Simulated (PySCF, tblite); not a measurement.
C₃H₁₁NSi₂.
Structure used (GFN2-xTB), in Å, numbered top down from 1:
```
atom  x, y, z in Å
N1    -0.5277    1.3682   -1.1866
Si2   -0.6252    0.7311    0.4177
Si3   -2.4959   -0.6148    0.4657
C4     0.9648   -0.2491    0.6943
C5     1.5191   -1.1147   -0.4006
C6     2.2564    0.1126    0.0202
H7    -1.3484    1.7832   -1.5958
H8     0.2867    1.8927   -1.4644
H9    -0.6121    1.7927    1.4555
H10   -3.5689   -0.1447   -0.4194
H11   -2.2421   -2.0069    0.0841
H12   -3.0883   -0.6607    1.8062
H13    1.0750   -0.6520    1.6957
H14    1.9328   -2.0792   -0.1433
H15    1.0203   -1.0987   -1.3581
H16    2.2692    0.9547   -0.6552
H17    3.1773   -0.0021    0.5741
```

Jobs on this species (17 atoms, 64 electrons) with PySCF (density fitting) and tblite. Hardware of each: one thread, Intel Xeon Platinum 8375C at 2.90 GHz (x86_64), on a shared host. Other jobs ran on the host; a repeat could differ by tens of per cent or more.

```csv
level and settings,work,basis functions,SCF cycles,wall time
GFN2-xTB,L-BFGS relaxation,–,–,–
PBE0/pcSseg-1,"shieldings, ring-centre shieldings, charges and field gradients, density and orbital grids written",171,?,?
GFN2-xTB,Hessian by finite differences,–,–,–
```

Fill in the missing figures.

- PBE0/pcSseg-1; shieldings, ring-centre shieldings, charges and field gradients, density and orbital grids written: 54 s, 13 SCF cycles
